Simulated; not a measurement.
Np+, 92 electrons, occupied as [Hg] 5f4 6p5 6d1 7s1 7p1 (not the ground configuration).

Calculated with a radial shooting solver on a logarithmic mesh with Libxc functionals: Dirac Kohn-Sham, LDA (Slater exchange, Perdew-Wang correlation), spin-unpolarised, spherical densities, finite nucleus; open shells fill j = l - 1/2 first; Fermi nuclear charge, rms radius 5.7436 fm.

Energy parts (hartree):
total: -28844.6507
kinetic: 35466.4314
electron-nucleus: -74549.5079
Hartree: 10711.6583
exchange-correlation: -473.2324

Orbitals (lengths in bohr, moments of r in powers of bohr; r(max) is where P^2 peaks; r(90%) holds 90 % of the orbital's charge):
\begin{tabular}{lrrrrrrr}
orbital & occ. & eigenvalue (hartree) & <r> & r(90%) & <1/r> & r(max) & small-component weight \\ \hline
1s1/2 & 2 & -4360.634 & 0.01345 & 0.0249 & 124.7 & 0.007979 & 1.30e-01 \\
2s1/2 & 2 & -818.2239 & 0.05565 & 0.0881 & 31.62 & 0.04781 & 3.08e-02 \\
2p1/2 & 2 & -790.4059 & 0.04496 & 0.0762 & 31.62 & 0.03398 & 3.10e-02 \\
2p3/2 & 4 & -642.1426 & 0.05532 & 0.0899 & 23.07 & 0.04304 & 2.61e-02 \\
3s1/2 & 2 & -207.5840 & 0.1449 & 0.214 & 11.50 & 0.1350 & 1.06e-02 \\
3p1/2 & 2 & -194.6911 & 0.1360 & 0.206 & 11.42 & 0.1248 & 1.06e-02 \\
3p3/2 & 4 & -160.4399 & 0.1546 & 0.232 & 9.154 & 0.1428 & 9.12e-03 \\
3d3/2 & 4 & -139.6773 & 0.1332 & 0.207 & 9.061 & 0.1096 & 9.02e-03 \\
3d5/2 & 6 & -132.7611 & 0.1387 & 0.214 & 8.609 & 0.1144 & 8.66e-03 \\
4s1/2 & 2 & -53.50701 & 0.3148 & 0.451 & 4.933 & 0.3002 & 3.86e-03 \\
4p1/2 & 2 & -47.63913 & 0.3127 & 0.454 & 4.828 & 0.2958 & 3.77e-03 \\
4p3/2 & 4 & -38.65080 & 0.3496 & 0.505 & 4.046 & 0.3307 & 3.20e-03 \\
4d3/2 & 4 & -29.21286 & 0.3458 & 0.512 & 3.870 & 0.3182 & 3.00e-03 \\
4d5/2 & 6 & -27.56408 & 0.3568 & 0.528 & 3.710 & 0.3282 & 2.86e-03 \\
4f5/2 & 6 & -15.14128 & 0.3449 & 0.534 & 3.449 & 0.2781 & 2.52e-03 \\
4f7/2 & 8 & -14.70749 & 0.3503 & 0.542 & 3.389 & 0.2824 & 2.47e-03 \\
5s1/2 & 2 & -12.28039 & 0.6535 & 0.923 & 2.201 & 0.6216 & 1.26e-03 \\
5p1/2 & 2 & -9.97065 & 0.6785 & 0.966 & 2.091 & 0.6384 & 1.17e-03 \\
5p3/2 & 4 & -7.80120 & 0.7583 & 1.08 & 1.798 & 0.7109 & 9.70e-04 \\
5d3/2 & 4 & -4.39923 & 0.8467 & 1.23 & 1.576 & 0.7666 & 7.74e-04 \\
5d5/2 & 6 & -4.07672 & 0.8748 & 1.27 & 1.516 & 0.7904 & 7.31e-04 \\
5f5/2 & 4 & -0.54843 & 1.342 & 2.15 & 0.9919 & 1.010 & 3.38e-04 \\
5f7/2 & 0 & -0.51148 & 1.378 & 2.22 & 0.9664 & 1.030 & 3.23e-04 \\
6s1/2 & 2 & -2.20491 & 1.432 & 2.03 & 0.9330 & 1.317 & 3.11e-04 \\
6p1/2 & 2 & -1.52365 & 1.591 & 2.28 & 0.8306 & 1.432 & 2.52e-04 \\
6p3/2 & 3 & -1.15634 & 1.819 & 2.62 & 0.7106 & 1.623 & 1.94e-04 \\
6d3/2 & 1 & -0.40146 & 2.633 & 3.97 & 0.4846 & 2.162 & 9.00e-05 \\
6d5/2 & 0 & -0.37373 & 2.754 & 4.15 & 0.4619 & 2.256 & 8.20e-05 \\
6f5/2 & 0 & -0.05266 & 8.662 & 13.4 & 0.1414 & 6.993 & 7.40e-06 \\
6f7/2 & 0 & -0.05223 & 8.748 & 13.5 & 0.1403 & 7.063 & 7.47e-06 \\
7s1/2 & 1 & -0.41484 & 3.510 & 5.02 & 0.3601 & 3.148 & 5.33e-05 \\
7p1/2 & 1 & -0.27644 & 4.209 & 6.05 & 0.2979 & 3.741 & 3.67e-05 \\
7p3/2 & 0 & -0.23093 & 4.743 & 6.79 & 0.2627 & 4.257 & 2.96e-05 \\
7d3/2 & 0 & -0.09475 & 7.385 & 10.7 & 0.1732 & 6.600 & 1.48e-05 \\
7d5/2 & 0 & -0.09082 & 7.617 & 11.1 & 0.1685 & 6.822 & 1.42e-05 \\
\end{tabular}

The highest occupied level is 7p1/2 at -7.522 eV. The configuration is held as typed, so some empty levels lie below it. The electron density at the nucleus is 6.725e+06 e/bohr^3.

The run behind this took 0.21 s (wall time) on one thread of AMD EPYC 7R43. The host was shared with other jobs, which can slow a run.
